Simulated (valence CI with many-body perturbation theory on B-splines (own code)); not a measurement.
# Forbidden lines of Mt96+

Calculated by configuration interaction combined with many-body perturbation theory (CI+MBPT): three valence electrons over a frozen Dirac-Fock core [Ne], a basis of 11 s, 11 p, 10 d, 8 f, 5 g, 2 h functions for each j, with the one-electron correlation potential Σ1 (screened to all orders), the two-electron term Σ2, the three-electron term Σ3, Breit, model QED; selected single and double excitations, second order for the rest, scaled by the run's own slope (own B-spline code, finite nucleus).

The last digits are not significant, and no measured levels were compared; by estimate large intervals hold to a few tenths of a per cent, small ones and those within an open d or f shell to about a per cent.

Lines 1 to 36 of 36 in falling wavelength, among levels below 10476 eV, chosen from the decays that carry over 1 % of a level's rate. Wavelengths and rates use the calculated energies. Electric multipoles are in the length gauge, E1 and E2 with the static RPA response of the core. Weak lines are less certain than strong ones. Lines between different terms over intervals too small for the method are left out, as are lines whose strength nearly cancels. The highest levels of a list are the least certain.

Levels are named by their leading jj configuration (3d3/2^4 stands for four electrons in 3d with j = 3/2), which in mixed levels can hold well under half, so a name can repeat and another be missing. Letters in brackets count levels of one name in rising energy.

```csv
λ vac (nm),Upper,Lower,Type,A (s⁻¹),Branch %
0.4892,(3s 3p3/2 3d5/2) J=9/2,(3s 3p1/2 3d5/2) J=7/2,M1,6.89e+10,82.1
0.4892,(3s 3p3/2 3d5/2) J=9/2,(3s 3p1/2 3d5/2) J=7/2,E2,4.44e+09,5.3
0.4885,(3s 3p1/2 3p3/2) J=3/2 [a],(3s 3p1/2^2) J=1/2,M1,7.16e+10,7.1
0.4841,(3s 3p3/2 3d5/2) J=9/2,(3s 3p1/2 3d5/2) J=5/2 [a],E2,8.49e+09,10.1
0.4826,(3s 3p1/2 3p3/2) J=5/2,(3s 3p1/2^2) J=1/2,E2,1.14e+10,21.6
0.4780,(3s^2 3p3/2) J=3/2,(3s^2 3p1/2) J=1/2,M1,6.90e+10,47.5
0.4780,(3s^2 3p3/2) J=3/2,(3s^2 3p1/2) J=1/2,E2,1.39e+10,9.6
0.4756,(3s 3p3/2 3d5/2) J=1/2,(3s 3p1/2 3d5/2) J=3/2,M1,7.00e+10,1.3
0.3876,(3s 3p1/2 3d3/2) J=3/2 [a],(3s^2 3p1/2) J=1/2,E2,6.52e+09,4.4
0.3835,(3s 3p1/2 3d3/2) J=5/2,(3s^2 3p1/2) J=1/2,E2,2.70e+10,29.1
0.3800,(3p1/2^2 3d3/2) J=3/2,(3s 3p1/2^2) J=1/2,E2,4.11e+10,10.0
0.3781,(3p1/2 3d3/2 3d5/2) J=1/2,(3s 3p1/2 3d5/2) J=5/2 [a],E2,3.07e+10,1.0
0.3313,(3p1/2 3d3/2 3d5/2) J=7/2 [a],(3s 3p1/2 3d3/2) J=5/2,E2,5.42e+10,1.9
0.3312,(3p1/2 3d5/2^2) J=9/2,(3s 3p1/2 3d5/2) J=5/2 [b],E2,6.32e+10,1.4
0.3306,(3p1/2 3d5/2^2) J=3/2,(3s 3p1/2 3d5/2) J=3/2,E2,9.24e+10,1.7
0.3302,(3s 3d5/2^2) J=7/2,(3s^2 3d5/2) J=5/2,E2,1.72e+11,2.4
0.3298,(3p1/2 3d5/2^2) J=5/2,(3s 3p1/2 3d5/2) J=5/2 [b],E2,1.11e+11,2.1
0.3296,(3p1/2 3d5/2^2) J=9/2,(3s 3p1/2 3d5/2) J=7/2,E2,1.03e+11,2.3
0.3295,(3s 3p1/2 3d5/2) J=5/2 [b],(3s^2 3p1/2) J=1/2,E2,9.63e+10,3.8
0.3293,(3s 3d5/2^2) J=3/2,(3s^2 3d5/2) J=5/2,E2,1.43e+11,1.9
0.3293,(3p1/2 3d3/2 3d5/2) J=9/2,(3s 3p1/2 3d3/2) J=5/2,E2,7.89e+10,3.2
0.3291,(3s 3p1/2 3d5/2) J=3/2,(3s^2 3p1/2) J=1/2,E2,1.05e+11,2.2
0.3282,(3p1/2^2 3d5/2) J=5/2,(3s 3p1/2^2) J=1/2,E2,8.31e+10,3.2
0.3282,(3p1/2 3d5/2^2) J=7/2,(3s 3p1/2 3d5/2) J=5/2 [a],E2,1.03e+11,2.1
0.3280,(3s 3p3/2 3d5/2) J=1/2,(3s^2 3p3/2) J=3/2,E2,1.04e+11,1.9
0.3269,(3p1/2 3d3/2 3d5/2) J=3/2 [a],(3s 3p1/2 3d3/2) J=3/2 [a],E2,6.55e+10,1.6
0.3268,(3s 3d5/2^2) J=1/2,(3s^2 3d5/2) J=5/2,E2,9.25e+10,1.2
0.3266,(3p1/2 3d5/2^2) J=1/2,(3s 3p1/2 3d5/2) J=3/2,E2,7.12e+10,1.1
0.3264,(3p1/2 3d3/2 3d5/2) J=1/2,(3s 3p1/2 3d3/2) J=3/2 [a],E2,7.39e+10,2.5
0.3262,(3p1/2 3d5/2^2) J=1/2,(3s 3p1/2 3d5/2) J=5/2 [b],E2,9.59e+10,1.5
0.2095,(3s^2 4p1/2) J=1/2,(3s^2 3p3/2) J=3/2,E2,2.25e+12,1.4
0.1781,(3s^2 4p3/2) J=3/2,(3s^2 3p3/2) J=3/2,E2,1.34e+12,1.5
0.1297,(3s^2 4p3/2) J=3/2,(3s^2 3p1/2) J=1/2,E2,1.33e+12,1.5
0.1245,(3s 3p1/2 4f5/2) J=3/2,(3s 3p1/2^2) J=1/2,E2,2.12e+13,1.7
0.1245,(3s 3p1/2 4d3/2) J=3/2 [a],(3s^2 3p1/2) J=1/2,E2,2.86e+12,1.0
0.1243,(3s^2 4f5/2) J=5/2,(3s^2 3p1/2) J=1/2,E2,1.85e+13,2.1
```

Timing: the run behind this took 83 s of wall time on one thread of Arm Neoverse V1. The host was shared, so the time is rough.
